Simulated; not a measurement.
The gradient vanishes at this geometry of PtH4.

```xyz
5

Pt     0.0000    -0.0006     0.0000
H     -0.3274     0.0001     1.5637
H      1.2764    -0.0273    -0.9606
H     -0.4342     1.5088    -0.2921
H     -0.5148    -1.4810    -0.3109
```
Charge 0, spin multiplicity 3.

### Question
A frequency calculation with r2SCANh/def2-TZVP with def2 ECPs, unrestricted follows. What does it show?

### Answer
Minimum. Vibrational wavenumbers (cm⁻¹): 222, 222, 789, 858, 900, 1807, 1807, 2180, 2186. At this level the state lies 189.2 kJ/mol above the end found at multiplicity 1, which is a different structure: from the same start the singlet formed two H–H bonds and relaxed to the bis(dihydrogen) complex Pt(H₂)₂. For the triplet, <S²> = 2.01. Spin–orbit coupling is left out, which matters for heavy atoms.
